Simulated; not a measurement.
Species: the neptunium ion Np+. Configuration: [Rn] 5f4 6d1 7s1 (the NIST ground configuration). All-electron calculation, scalar-relativistic Kohn-Sham, LDA (Slater exchange, Perdew-Zunger correlation), spin-polarised, spherical densities, point nucleus; open shells are filled with parallel spins first (spin-orbit coupling, left out, can overturn this in heavy ions). Program: a radial shooting solver on a logarithmic mesh with Libxc functionals.

Local quantities along the radius. ELF = 1/(1 + alpha^2) is the electron localisation function; alpha = (tau - tau_W)/tau_unif compares the Pauli kinetic energy density with that of the uniform gas (summed over spins); s = |grad rho|/(2 (3 pi^2)^(1/3) rho^(4/3)) is the reduced gradient. tau is taken from the large components.

r (bohr)	ELF	alpha	s
0.001187	1.000	0.02243	0.8739
0.001635	0.999	0.02725	0.7691
0.002251	0.999	0.03506	0.7003
0.003076	0.998	0.04816	0.6634
0.004235	0.995	0.07341	0.6543
0.005833	0.984	0.1265	0.6732
0.008032	0.941	0.2514	0.7151
0.01097	0.768	0.5497	0.7491
0.01511	0.436	1.137	0.6748
0.02081	0.347	1.371	0.4222
0.02843	0.572	0.8657	0.2814
0.03915	0.744	0.5868	0.3555
0.05392	0.594	0.8273	0.4715
0.07425	0.350	1.362	0.3335
0.1014	0.594	0.8275	0.2106
0.1397	0.667	0.7068	0.3960
0.1924	0.311	1.487	0.3508
0.2628	0.605	0.8078	0.1718
0.3619	0.665	0.7095	0.4344
0.4984	0.312	1.486	0.4786
0.6864	0.611	0.7982	0.3318
0.9377	0.513	0.9752	0.5405
1.291	0.420	1.176	0.5173
1.778	0.576	0.8573	0.6715
2.43	0.372	1.298	1.052
3.346	0.287	1.576	1.337
4.608	0.362	1.327	2.191
6.345	0.123	2.676	5.639
8.669	0.004	16.53	20.54

On this mesh the ELF has minima near r = 0.018, 0.074, 0.19, 0.50, 1.1, 2.9 bohr, which separate the shells, and maxima near 0.039 (0.74), 0.12 (0.70), 0.31 (0.71), 0.80 (0.63), 1.8 (0.58), 4.6 (0.36).

Self-consistent cycle (total energy in hartree, residual of the potential): 1: -28746.54650, 1e+01; 2: -28753.11670, 7e+00; 3: -28753.32036, 1e+00; 4: -28752.90252, 1e-01; 5: -28752.90283, 2e-01; 6: -28752.90814, 5e-02; 7: -28752.90974, 4e-03; 8: -28752.90977, 8e-04; 9: -28752.90978, 1e-04; 10: -28752.90978, 4e-05; 11: -28752.90978, 8e-06; 12: -28752.90978, 7e-07; 13: -28752.90978, 4e-08; 14: -28752.90978, 1e-08.

The run behind this took 0.37 s of wall time on one thread of Arm Neoverse V2. The host was shared with other jobs, which can slow a run.
